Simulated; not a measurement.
The numbers below are computed, except where a source is named.
Species: the americium ion Am23+. Configuration: [Kr] 4d10 4f14 5s2 5p4 5d4 5f2 (not the ground configuration). Level of theory: scalar-relativistic Kohn-Sham, B86b exchange with PBE correlation, spin-polarised, spherical densities, point nucleus; open shells are filled with parallel spins first (spin-orbit coupling, left out, can overturn this in heavy ions) (a radial shooting solver on a logarithmic mesh with Libxc functionals).

Local quantities along the radius. ELF = 1/(1 + alpha^2) is the electron localisation function; alpha = (tau - tau_W)/tau_unif compares the Pauli kinetic energy density with that of the uniform gas (summed over spins). tau is taken from the large components.

r (bohr),ELF,alpha
0.0006069,1.000,0.01623
0.000803,1.000,0.01813
0.001054,1.000,0.02066
0.001395,0.999,0.02434
0.001831,0.999,0.02963
0.002422,0.999,0.03807
0.003205,0.997,0.05205
0.004207,0.994,0.07598
0.005566,0.985,0.1232
0.007306,0.954,0.2185
0.009666,0.841,0.4346
0.01269,0.576,0.8577
0.01679,0.351,1.360
0.02204,0.389,1.254
0.02916,0.623,0.7787
0.03827,0.746,0.5828
0.05063,0.627,0.7707
0.06646,0.368,1.310
0.08794,0.469,1.065
0.1164,0.699,0.6565
0.1527,0.542,0.9201
0.2021,0.324,1.444
0.2652,0.638,0.7532
0.3509,0.676,0.6924
0.4606,0.368,1.311
0.6095,0.501,0.9976
0.8,0.649,0.7347
1.059,0.290,1.564
1.389,0.022,6.646
1.838,0.000,59.88
2.413,0.000,1262

On this mesh the ELF has minima near r = 0.019, 0.077, 0.20, 0.53 bohr, which separate the shells, and maxima near 0.038 (0.75), 0.12 (0.70), 0.30 (0.71), 0.80 (0.65).

Cost: the run behind this took 0.34 s (wall time) on one thread (processor not recorded).
